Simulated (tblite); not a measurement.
C8H14Si.
Cartesian coordinates in Å at the GFN2-xTB level; atoms count from 1:
```
atom  x, y, z in Å
C1    -1.7580    2.6278   -0.7214
C2    -1.2369    1.5616   -0.1188
C3    -1.6037    0.2076   -0.4535
C4    -1.1095   -0.9143    0.0895
C5    -1.5812   -2.2602   -0.3690
C6    -0.0547   -0.9499    1.1421
Si7    1.7029   -1.0095    0.3771
C8     1.9911    0.5269   -0.6682
C9     3.0764    1.2836   -0.6181
H10   -1.4685    3.6310   -0.4599
H11   -2.4937    2.5305   -1.5036
H12   -0.4951    1.7020    0.6557
H13   -2.3614    0.1182   -1.2230
H14   -2.1061   -2.7708    0.4395
H15   -2.2546   -2.1786   -1.2185
H16   -0.7311   -2.8806   -0.6510
H17   -0.1309   -0.0858    1.8007
H18   -0.1912   -1.8379    1.7601
H19    2.6795   -1.0923    1.4694
H20    1.8161   -2.2037   -0.4740
H21    1.2074    0.8028   -1.3647
H22    3.8905    1.0630    0.0541
H23    3.2081    2.1556   -1.2415
```

All values are computed: GFN2-xTB (tblite) harmonic vibrations without scaling, gas phase. Against measured fundamentals such values can be off by several per cent, at times by over 20. Modes of hydrogen on silicon can be 10 to 20 % off. One conformer, not necessarily the lowest.

Harmonic wavenumbers (cm⁻¹): 25.9, 36.1, 67.5, 110.8, 122.9, 148.2, 169.8, 218.5, 226.7, 294.3, 361.0, 420.3, 428.8, 489.1, 520.4, 525.4, 589.2, 642.4, 677.6, 698.3, 750.1, 777.9, 810.0, 851.9, 880.6, 881.9, 921.0, 970.7, 1009.4, 1011.6, 1018.5, 1026.8, 1031.3, 1103.5, 1188.7, 1199.9, 1226.1, 1274.8, 1286.6, 1341.7, 1404.0, 1420.3, 1422.3, 1474.1, 1480.4, 1490.2, 1658.4, 1668.2, 1674.2, 2195.1, 2224.5, 2980.5, 2988.4, 2998.4, 3011.1, 3026.9, 3038.2, 3043.6, 3064.9, 3070.6, 3095.7, 3096.3, 3125.7.

A = 1397, B = 1061, C = 670.0 MHz; mass 138.086 u (most abundant isotopes); point group C1, symmetry number 1.

Question: Zero-point energy?

Answer: Half the sum of the wavenumbers: 40994 cm⁻¹ = 117.21 kcal/mol.

Question: What is S at 298.15 K and 1 bar for an ideal gas of classical rigid rotors and harmonic oscillators?

Answer: Translation 40.71, rotation 30.16, vibration 41.02: S = 111.9 cal/(mol K).

Question: And Cp and H(298.15 K) − H(0)?

Answer: Cp = 46.95 cal/(mol K), of which vibrations give 39.00 (their classical limit is 63 R = 125.2); H(298.15 K) − H(0) = 8.43 kcal/mol without the zero-point energy, 6.06 from vibrations.

Question: Blend soft modes into free rotors: weight 1/[1 + (100 cm⁻¹/ν̃)⁴] for the oscillator and the rest for a rotor with moment μB/(μ + B), μ = h/(8π²ν), B = 10⁻⁴⁴ kg m². What vibrational entropy results?

Answer: 36.37 cal/(mol K) in place of 41.02, which changes −T·S at 298.15 K by +1.39 kcal/mol.

Question: What must be added to the electronic energy to get the Gibbs energy at 298.15 K and 1 bar?

Answer: ZPE + [H(298.15 K) − H(0)] − T·S = 117.21 + 8.43 − 33.36 = 92.28 kcal/mol.

Question: How do the functions run with temperature in this model?

Answer: 
```
T (K)  S (cal/(mol K))  Cp (cal/(mol K))  H − H(0) (kcal/mol)  G − H(0) (kcal/mol)  ln q(vib)
  100             76.4              22.7                 1.57                -6.08       3.29
  200             95.8              34.6                 4.43               -14.73       7.00
  300            112.2              47.2                 8.51               -25.14      10.48
  500            141.7              69.1                20.25               -50.59      17.19
  800            179.2              90.3                44.42               -98.91      26.61
 1000            200.4              99.6                63.46              -136.90      32.39
```

q(vib) and H(0) count from the zero-point level.

Question: Which modes carry the vibrational entropy at 298.15 K?

Answer: 25.9 cm⁻¹: 6.12; 36.1 cm⁻¹: 5.46; 67.5 cm⁻¹: 4.22; 110.8 cm⁻¹: 3.25; 122.9 cm⁻¹: 3.05; 148.2 cm⁻¹: 2.70 cal/(mol K); the other 57 give 16.21 together.

Hindered rotation and anharmonicity are outside this model. Other conformers, if any are populated, would add a mixing term that is left out. The structure is chiral; the term R ln 2 for an equal mix with its mirror image is left out.

The GFN2-xTB harmonic vibrations run behind this (23 atoms in its input) took 0.94 s of wall time on one thread of Intel Xeon 6975P-C. The host was shared with other jobs, which can slow a run.
